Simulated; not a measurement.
Several settings on one geometry of HfCp(SMe)3 (C₈H₁₄HfS₃) (that of the charge 0 singlet, r2SCAN-D4/def2-SVP). The program on 2 threads of AMD EPYC 7R13 on a shared host and a share (18 GiB) of an NVIDIA H100 80GB HBM3; times are rough.

Cartesian coordinates in Å:
```
Hf -0.003 -0.071 -0.660
C -0.364 1.069 1.575
C 0.982 0.616 1.554
C 0.965 -0.808 1.547
C -0.389 -1.233 1.557
C -1.211 -0.072 1.568
H -0.688 2.111 1.578
H 1.872 1.245 1.558
H 1.845 -1.454 1.529
H -0.742 -2.264 1.555
H -2.302 -0.065 1.571
S 2.085 0.471 -1.809
C 2.757 2.021 -1.096
H 3.319 2.533 -1.890
H 3.446 1.796 -0.269
H 1.959 2.692 -0.747
S -1.519 1.557 -1.672
C -3.074 1.718 -0.718
H -3.588 0.751 -0.633
H -3.726 2.415 -1.263
H -2.883 2.127 0.285
S -0.603 -2.169 -1.761
C 0.325 -3.527 -0.951
H 0.594 -4.256 -1.730
H -0.310 -4.027 -0.205
H 1.252 -3.175 -0.475
```

Totals from different functionals, basis sets or treatments of relativity can't be compared as stabilities.

In the def2 sets Hf takes a core potential; there is no spin–orbit coupling. LC-ωPBE has ω = 0.4 bohr⁻¹. Correlated methods freeze no core orbitals; core or outer-core shells of Hf are correlated, in sets that lack core-valence functions.

The spins typed aren't always the lowest for that charge.

Q: Give the basis size and estimate the energy, ⟨S²⟩ and time of these runs.

```tsv
run	method	charge	state	further keys
1	UKS LC-ωPBE/def2-TZVP	-1	doublet	fitting: {mean_field: def2-universal-jkfit}; final_grid: {core_spheres: 20, valence_spheres: 16, degree: 47}; scf: {omitted_lower_state_checks: [starts]}; forces asked
2	RHF, rpa/def2-mTZVP	0	singlet	electrons: all; scf: {omitted_lower_state_checks: [starts]}
3	RKS BLYP/def2-TZVP	0	singlet	fitting: {mean_field: def2-universal-jkfit}; scf: {omitted_lower_state_checks: [starts]}; forces asked
```

A: 
| run | functions | energy (Eh) | ⟨S²⟩ | wall time |
| --- | --- | --- | --- | --- |
| 1 | 483 | -1555.6542 | 0.76 | 19 s |
| 2 | 296 | -1553.6616 | – | 5 s |
| 3 | 483 | -1555.9782 | – | 6 s |

The highest occupied level of an anion often lies above zero with these methods, and sets without diffuse functions describe the outer electron poorly.
